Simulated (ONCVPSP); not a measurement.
Pseudopotential generation for Si: ONCV, PBE, scalar-relativistic.

| Quantity | Value |
| --- | --- |
| Element | Si (Z = 14) |
| Generator | ONCVPSP 4.0.1 |
| Type | optimised norm-conserving Vanderbilt (ONCV) |
| Functional | PBE |
| Relativity | scalar-relativistic |
| Frozen core | [Ne] |
| Valence charge | 4 |
| Reference configuration | 3s1 3p3 |
| Partial waves | 3s: rc 1.55 bohr, ncon 4, nbas 7, qcut 4.4 1/bohr, 2 projectors, debl 1.9 Ha; 3p: rc 1.70 bohr, ncon 3, nbas 7, qcut 5.6 1/bohr, 1 projector; d scattering state at 0.19 Ha: rc 1.60 bohr, ncon 4, nbas 9, qcut 7.1 1/bohr, 2 projectors, debl 2 Ha |
| Local potential | polynomial inside 1.00 bohr (lpopt 5, dvloc0 4 Ha) |
| Core correction | none |

All-electron outer shells of the reference configuration (PBE, scalar-relativistic, ld1.x):

```
shell  level (eV)  outermost node (bohr)  outermost maximum (bohr)
   2s     -141.15                   0.15                      0.45
   2p      -97.20                      –                      0.39
   3s      -11.56                   0.72                      1.77
   3p       -4.67                   0.72                      2.11
```

What the tests gave:

```
Cutoffs needed           : 7.8 Ha and 11 Ha (the cutoffs (Ha) at which the residual kinetic energy of the hardest occupied pseudo-wave falls to 1 and 0.1 mHa per electron) The cutoffs count occupied waves only; projector 2 of the s channel, the hardest unoccupied one, needs 58 Ha at the loose tolerance.
Ghost test               : no bound ghost flagged; no localised positive-energy state flagged
Largest excitation error : -15 meV (all-electron minus pseudo) for 3s2 3p0, out of 4 test configurations
```

Generation and tests took about 2.5 s on one core of a shared server CPU.
